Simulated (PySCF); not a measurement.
CH7AlGeO (SMILES C[O][AlH][GeH3]), singlet, at a GFN2-xTB geometry (such geometries of metal compounds can be far from the true shape); PySCF with PBE/6-31G, IEF-PCM(2-propanol).

PySCF was given this input:
```python
from pyscf import gto, scf, dft, solvent

mol = gto.Mole()
mol.atom = '''
    Al    1.04168539    0.19198022   -0.39042030
    Ge   -0.54908959   -0.04022397    1.42222283
    H    -1.27480734   -1.36745608    1.48766945
    H    -0.13597081    0.11820039    2.86433244
    H    -1.73866236    0.89523832    1.37208538
    H     2.53597819    0.50258527   -0.20638811
    O     0.50338587    0.00530436   -1.93358806
    C     0.10371602   -0.14233353   -3.26964517
    H    -0.06021977   -1.19877249   -3.49172323
    H    -0.82408529    0.40716263   -3.44083477
    H     0.87734102    0.24603275   -3.93423242
'''
mol.basis = '6-31g'
mol.verbose = 4
mol.build()

mf = dft.RKS(mol)
mf.xc = 'pbe'
mf = mf.PCM()
mf.with_solvent.method = 'IEF-PCM'
mf.with_solvent.eps = 19.264
mf.kernel()
```

What the program printed (banner, timings and long lists left out):

```
PySCF version 2.14.0

[INPUT] verbose = 4
[INPUT] num. atoms = 11
[INPUT] num. electrons = 66
[INPUT] charge = 0
[INPUT] spin (= nelec alpha-beta = 2S) = 0
[INPUT] symmetry False subgroup None
[INPUT] Mole.unit = angstrom
[INPUT] Symbol           X                Y                Z      unit          X                Y                Z       unit  Magmom
[INPUT]  1 Al     1.041685390000   0.191980220000  -0.390420300000 AA    1.968500095061   0.362790037134  -0.737787440471 Bohr   0.0
[INPUT]  2 Ge    -0.549089590000  -0.040223970000   1.422222830000 AA   -1.037628942950  -0.076012286943   2.687611636804 Bohr   0.0
[INPUT]  3 H     -1.274807340000  -1.367456080000   1.487669450000 AA   -2.409036734185  -2.584117478571   2.811287824382 Bohr   0.0
[INPUT]  4 H     -0.135970810000   0.118200390000   2.864332440000 AA   -0.256947591835   0.223366364917   5.412803841307 Bohr   0.0
[INPUT]  5 H     -1.738662360000   0.895238320000   1.372085380000 AA   -3.285595683490   1.691755241016   2.592865587720 Bohr   0.0
[INPUT]  6 H      2.535978190000   0.502585270000  -0.206388110000 AA    4.792304236970   0.949748514541  -0.390017003267 Bohr   0.0
[INPUT]  7 O      0.503385870000   0.005304360000  -1.933588060000 AA    0.951261429276   0.010023787666  -3.653951871129 Bohr   0.0
[INPUT]  8 C      0.103716020000  -0.142333530000  -3.269645170000 AA    0.195994872530  -0.268971390043  -6.178733895807 Bohr   0.0
[INPUT]  9 H     -0.060219770000  -1.198772490000  -3.491723230000 AA   -0.113798872584  -2.265351691763  -6.598400607482 Bohr   0.0
[INPUT] 10 H     -0.824085290000   0.407162630000  -3.440834770000 AA   -1.557295501383   0.769425858858  -6.502235355181 Bohr   0.0
[INPUT] 11 H      0.877341020000   0.246032750000  -3.934232420000 AA    1.657934245647   0.464934515174  -7.434621784185 Bohr   0.0

nuclear repulsion = 305.62344432524
number of shells = 42
number of NR pGTOs = 208
number of NR cGTOs = 72
basis = 6-31g
ecp = {}

******** <class 'pyscf.solvent._attach_solvent.PCMRKS'> ********
method = PCMRKS
initial guess = minao
damping factor = 0
level_shift factor = 0
DIIS = <class 'pyscf.scf.diis.CDIIS'>
diis_start_cycle = 1
diis_space = 8
diis_damp = 0
SCF conv_tol = 1e-09
SCF conv_tol_grad = None
SCF max_cycles = 50
direct_scf = True
direct_scf_tol = 1e-13
XC library pyscf.dft.libxc version 7.1.2
    S. Lehtola, C. Steigemann, M. J. T. Oliveira, and M. A. L. Marques,  SoftwareX 7, 1–5 (2018)
XC functionals = pbe
    J. P. Perdew, K. Burke, and M. Ernzerhof,  Phys. Rev. Lett. 77, 3865 (1996)
    J. P. Perdew, K. Burke, and M. Ernzerhof,  Phys. Rev. Lett. 78, 1396 (1997)
    J. P. Perdew, K. Burke, and M. Ernzerhof,  Phys. Rev. Lett. 77, 3865 (1996)
    J. P. Perdew, K. Burke, and M. Ernzerhof,  Phys. Rev. Lett. 78, 1396 (1997)
radial grids:
    Treutler-Ahlrichs [JCP 102, 346 (1995); DOI:10.1063/1.469408] (M4) radial grids

becke partition: Becke, JCP 88, 2547 (1988); DOI:10.1063/1.454033
pruning grids: <function nwchem_prune>
grids dens level: 3
symmetrized grids: False
atomic radii adjust function: <function treutler_atomic_radii_adjust>
small_rho_cutoff = 0
******** <class 'pyscf.solvent.pcm.PCM'> (In testing) ********

WARN: PCM is an experimental feature. It is still in testing.
Features and APIs may be changed in the future.

lebedev_order = 29 (302 grids per sphere)
eps = 19.264
frozen = False
Set gradient conv threshold to 3.16228e-05
Initial guess from minao.
tot grids = 136680
PCM E_diel = -0.00101097371225333
Solvent Energy = -0.00101097371225333
init E= -2435.47918364787
  HOMO = -0.272703027675727  LUMO = -0.0846438071698548  gap/eV = 5.11735
PCM E_diel = -0.00994503883935232
Solvent Energy = -0.00994503883935232
cycle= 1 E= -2435.81633330538  delta_E= -0.337  |g|= 0.819  |ddm|= 2.94
  HOMO = -0.0438867489916062  LUMO = 0.0084004820335255  gap/eV = 1.42281
PCM E_diel = -0.115812640756472
Solvent Energy = -0.115812640756472
cycle= 2 E= -2434.21896170155  delta_E=  1.6  |g|= 2.57  |ddm|= 5.58
  HOMO = -0.216755538489667  LUMO = -0.0587230208735328  gap/eV = 4.30028
PCM E_diel = -0.00559097402312323
Solvent Energy = -0.00559097402312323
cycle= 3 E= -2435.95008273227  delta_E= -1.73  |g|= 0.143  |ddm|= 5.21
  HOMO = -0.214217171092825  LUMO = -0.0595770778469933  gap/eV = 4.20797
PCM E_diel = -0.00557361145135569
Solvent Energy = -0.00557361145135569
cycle= 4 E= -2435.95523646516  delta_E= -0.00515  |g|= 0.0839  |ddm|= 0.365
  HOMO = -0.211932926803267  LUMO = -0.0594218292125124  gap/eV = 4.15004
PCM E_diel = -0.00524771374552309
Solvent Energy = -0.00524771374552309
cycle= 5 E= -2435.95684601733  delta_E= -0.00161  |g|= 0.0208  |ddm|= 0.111
  HOMO = -0.212374038683738  LUMO = -0.0593408452041868  gap/eV = 4.16425
PCM E_diel = -0.00521226901796896
Solvent Energy = -0.00521226901796896
cycle= 6 E= -2435.95694147015  delta_E= -9.55e-05  |g|= 0.00405  |ddm|= 0.0246
  HOMO = -0.212498243317508  LUMO = -0.0592907795369313  gap/eV = 4.16899
PCM E_diel = -0.00522996066487029
Solvent Energy = -0.00522996066487029
cycle= 7 E= -2435.95694568919  delta_E= -4.22e-06  |g|= 0.00163  |ddm|= 0.00629
  HOMO = -0.21258654727222  LUMO = -0.0592967412894789  gap/eV = 4.17123
PCM E_diel = -0.00523920287266579
Solvent Energy = -0.00523920287266579
cycle= 8 E= -2435.95694633319  delta_E= -6.44e-07  |g|= 0.000326  |ddm|= 0.0016
  HOMO = -0.212624407638559  LUMO = -0.0593224599754114  gap/eV = 4.17156
PCM E_diel = -0.00523875431104556
Solvent Energy = -0.00523875431104556
cycle= 9 E= -2435.95694635742  delta_E= -2.42e-08  |g|= 6.14e-05  |ddm|= 0.000477
  HOMO = -0.212627657609895  LUMO = -0.0593215808116647  gap/eV = 4.17167
PCM E_diel = -0.00523881620024586
Solvent Energy = -0.00523881620024586
cycle= 10 E= -2435.95694635829  delta_E= -8.72e-10  |g|= 9.44e-06  |ddm|= 8.67e-05
  HOMO = -0.21262689486535  LUMO = -0.0593208642906853  gap/eV = 4.17167
PCM E_diel = -0.00523891695419843
Solvent Energy = -0.00523891695419843
Extra cycle  E= -2435.95694635831  delta_E= -1.73e-11  |g|= 9.21e-06  |ddm|= 4.12e-05
converged SCF energy = -2435.95694635831
```
